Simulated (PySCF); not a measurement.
Here is a job for PySCF on protonated 4-methylpentan-2-ol, with one O–H bond of the OH2 group (O7–H21) stretched to about 2.4 times its usual length.
```python
from pyscf import gto, scf, mcscf, mrpt
import numpy

mol = gto.Mole()
mol.atom = '''
    C     1.488833   -1.454382   -0.213767
    C     1.393533   -0.105293    0.510796
    C     2.045368    0.993293   -0.326268
    C    -0.038746    0.266421    0.937326
    C    -1.041536    0.411552   -0.193661
    C    -2.353605    1.036482    0.220608
    O    -1.353336   -0.994032   -0.638131
    H     0.941996   -2.239332    0.310735
    H     1.203434   -1.381564   -1.268047
    H     2.529551   -1.772534   -0.227663
    H     1.962160   -0.192825    1.440605
    H     1.590162    1.086575   -1.310251
    H     3.097641    0.768782   -0.473826
    H     1.977052    1.953109    0.177365
    H     0.003442    1.217976    1.466882
    H    -0.420883   -0.474128    1.643267
    H    -0.606805    0.943228   -1.044376
    H    -2.782240    0.505637    1.066217
    H    -2.187717    2.068581    0.513485
    H    -3.068330    1.036768   -0.599245
    H    -2.672426   -1.014698   -2.576922
    H    -0.472899   -1.453814   -0.754338
'''
mol.basis = 'sto-3g'
mol.charge = 1
mol.spin = 0
mol.verbose = 4
mol.build()

mf = scf.RHF(mol)
mf.kernel()
mc = mcscf.CASCI(mf, 4, 2)
mc.fix_spin_(ss=0.0)
mc.kernel()
occ = numpy.linalg.eigvalsh(mc.fcisolver.make_rdm1(mc.ci, mc.ncas, mc.nelecas))[::-1]
ss = mc.fcisolver.spin_square(mc.ci, mc.ncas, mc.nelecas)[0]
print('natural occupations', occ.round(4), ' <S^2>', round(ss, 4))
e2 = mrpt.NEVPT(mc).kernel()
print('E(NEVPT2) = %.10f' % (mc.e_tot + e2))
```

Question: Predict the natural occupations of the active orbitals from CASCI(2,4)+NEVPT2/STO-3G (PySCF).

Answer: 1.93, 0.07, 0.00, 0.00

Question: Give the NEVPT2 correction at the level CASCI(2,4)+NEVPT2/STO-3G.

Answer: -0.4178 Eh

Question: What is the computed total energy (CASCI(2,4)+NEVPT2/STO-3G)?

Answer: -306.963840 Ha

Question: Predict the number of basis functions from CASCI(2,4)+NEVPT2/STO-3G.

Answer: 50

Question: What SCF-reference Mulliken (on the basis functions themselves) charges in atom order does CASCI(2,4)+NEVPT2/STO-3G give?

Answer: C1 -0.20, C2 -0.03, C3 -0.18, C4 -0.12, C5 0.08, C6 -0.19, O7 -0.21, H8 0.07, H9 0.04, H10 0.10, H11 0.08, H12 0.05, H13 0.08, H14 0.07, H15 0.10, H16 0.08, H17 0.09, H18 0.10, H19 0.10, H20 0.07, H21 0.56, H22 0.27

Question: Give the SCF-reference HOMO-LUMO gap at the level CASCI(2,4)+NEVPT2/STO-3G.

Answer: 7.18 eV
